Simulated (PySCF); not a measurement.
Species: C5H6N2.
Cartesian coordinates in Å at the PBE0-D3(BJ)/def2-TZVP level; atoms count from 1:
```
atom  x, y, z in Å
N1     2.1658   -0.1814    0.0736
C2     0.7977    0.0018    0.0149
C3    -0.0958   -1.0642    0.0868
C4    -1.4502   -0.8163   -0.0361
C5    -1.8846    0.4865   -0.2270
N6    -1.0445    1.5138   -0.2963
C7     0.2503    1.2748   -0.1798
H8     2.7055    0.6304    0.3250
H9     2.4793   -1.0162    0.5400
H10    0.2719   -2.0747    0.2341
H11   -2.1648   -1.6292    0.0173
H12   -2.9414    0.7131   -0.3264
H13    0.9129    2.1368   -0.2438
```

Mayer bond orders were computed from the PBE0/pcSseg-2 density (PySCF). Geometry: PBE0-D3(BJ)/def2-TZVP; no solvent, vibrations or thermal averaging.

Q: The orders 1.10, 1.33, 1.42, 1.55 belong to the bonds N1–C2, C3–C4, N6–C7, C7–C2, in another order. Match them.

A: N1–C2 1.10; C7–C2 1.33; C3–C4 1.42; N6–C7 1.55.

Q: Set the orders of all bonds between heavy atoms beside their lengths and the difference of the ESP-fitted charges at their ends.

A: 
| bond | Mayer order | length (Å) | q(first) − q(second) (e) |
| --- | --- | --- | --- |
| N6–C7 | 1.555 | 1.322 | -1.085 |
| C5–N6 | 1.512 | 1.329 | +1.224 |
| C3–C4 | 1.423 | 1.382 | +0.799 |
| C4–C5 | 1.381 | 1.387 | -1.158 |
| C2–C3 | 1.338 | 1.393 | -0.245 |
| C7–C2 | 1.331 | 1.399 | +0.466 |
| N1–C2 | 1.101 | 1.382 | -0.626 |

For a closed shell the Mayer order of atoms A and B is Σ (PS)μν (PS)νμ over the basis functions μ on A and ν on B, with P the density and S the overlap matrix.

These values come from a run that also computed NMR shieldings. Time: 56 s of wall time; peak memory 1.4 GiB. Hardware: one thread of an Intel Xeon Platinum 8375C at 2.90 GHz, on a shared host.
